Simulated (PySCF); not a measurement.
Field gradients at the hydrogen positions

C3H11AlClN.
Z-matrix (Å and degrees, PBE0-D3(BJ)/def2-SVP geometry), rows numbered from 1:
```
C 
N   1  1.4673
C   2  1.4703  1  110.63
C   2  1.4701  1  110.64  3  -122.60
Al  2  2.0583  1  107.03  3   118.66
Cl  5  2.1626  2   99.34  1   179.48
H   1  1.1036  2  110.84  3    61.19
H   1  1.0989  2  109.42  3  -178.26
H   1  1.0991  2  109.43  3   -59.31
H   3  1.1035  2  110.58  1   -62.63
H   3  1.0982  2  109.04  1   176.49
H   3  1.0984  2  109.35  1    57.99
H   4  1.0981  2  109.04  1  -176.62
H   4  1.0985  2  109.34  1   -58.14
H   4  1.1035  2  110.60  1    62.44
H   5  1.5969  2  101.18  1   -63.28
H   5  1.5969  2  101.01  1    62.07
```

Level: PBE0/pcSseg-1 (PySCF, non-relativistic); Q(2H) = 0.00286 b; rigid geometry, the same for H and D, with no vibrational averaging.

Task: Give the electric field gradient Vzz (the principal value of largest size), its asymmetry and the 2H coupling at each hydrogen.

Result: 
```tsv
atom	bonded to	bond length (Å)	Vzz (au)	η	χzz (kHz)
H7	C1	1.104	0.2801	0.07	188
H8	C1	1.099	0.2835	0.07	191
H9	C1	1.099	0.2834	0.07	190
H10	C3	1.104	0.2804	0.08	188
H11	C3	1.098	0.2802	0.07	188
H12	C3	1.098	0.2849	0.08	191
H13	C4	1.098	0.2802	0.07	188
H14	C4	1.098	0.2848	0.07	191
H15	C4	1.104	0.2804	0.08	188
H16	Al5	1.597	0.1062	0.06	71
H17	Al5	1.597	0.1062	0.06	71
```

Task: Average by the element that carries the hydrogen.

Result: on C: 189 kHz over 9 positions, mean bond length 1.100 Å; on Al: 71 kHz over 2 positions, mean bond length 1.597 Å.

Task: Give the 2H NMR doublet splittings at H8 for a magnetic field along the z, y and x axes of the gradient: 3χ/2, 3χ(1 + η)/4, 3χ(1 − η)/4.

Result: With |χ| = 190.5 kHz and η = 0.070: 286, 153 and 133 kHz, to first order and without motion.

Isolated species at its PBE0-D3(BJ)/def2-SVP geometry, gas phase. A larger basis could move these couplings by a tenth or more.

The PBE0/pcSseg-1 NMR shielding run behind this (17 atoms in its input) took 21 s (wall time) on one thread (processor not recorded).
